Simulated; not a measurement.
Polarisabilities and homonuclear dispersion coefficients (atomic units). All-electron calculation, scalar-relativistic Kohn-Sham, LDA (Slater exchange, VWN5 correlation), spin-polarised, spherical densities, finite nucleus; open shells are filled with parallel spins first (spin-orbit coupling, left out, can overturn this in heavy ions); Fermi nuclear charge, rms radius of each element as measured or else 0.836 A^(1/3) + 0.57 fm. Program: a radial shooting solver on a logarithmic mesh with Libxc functionals. Response by self-consistent Sternheimer equations with the Hartree and adiabatic LDA kernel, the relativistic mass of each level held fixed and spin-orbit coupling left out. For heavy and open-shell atoms this level of theory can miss by tens of per cent. "Uncoupled" leaves out the induced potential. Quadrupole and octupole values are given only where no p, d or f shell is open.

species     configuration  alpha1 (bohr^3)  alpha1, uncoupled  alpha2 (bohr^5)  alpha3 (bohr^7)     C6      C8  recommended alpha1
K3+          [Ne] 3s2 3p4            2.995              4.891                -                -  8.133       -                   -
Si+          [Ne] 3s2 3p1            18.82              31.01                -                -  98.48       -                   -
Be               [He] 2s2            43.77              80.49            369.5             5889  263.6   13530      37.74 +/- 0.03
U        [Rn] 5f3 6d1 7s2            145.7              294.3                -                -      -       -          129 +/- 17
No          [Rn] 5f14 7s2            101.3              175.0             1919            39820   1337  123900           110 +/- 6

Recommended values: Schwerdtfeger and Nagle, table of static dipole polarisabilities (2023 update), measured or computed.

Cost: 5 timed runs behind this needed 0.12 to 1.9 s of wall time each (median 0.36 s), on one thread (processor not recorded).
